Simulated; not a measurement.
The gradient vanishes at this geometry of ClHSi (charge +1), reached from a start meant as [SiHCl]+.

```xyz
3

Si    -1.6257     0.4216    -0.6180
H      1.2660    -0.3283    -0.1275
Cl     0.3597    -0.0933     0.7456
```
Charge +1, spin multiplicity 2.

Minimum or saddle, according to Hartree-Fock/def2-TZVP, unrestricted?

Minimum. Modes (cm⁻¹): 228, 569, 3008. Another start of this set ends 21.3 kcal/mol lower at this level (the intended structure, bonds Si1–H2, Si1–Cl3; Cs). At this point <S²> = 0.77.
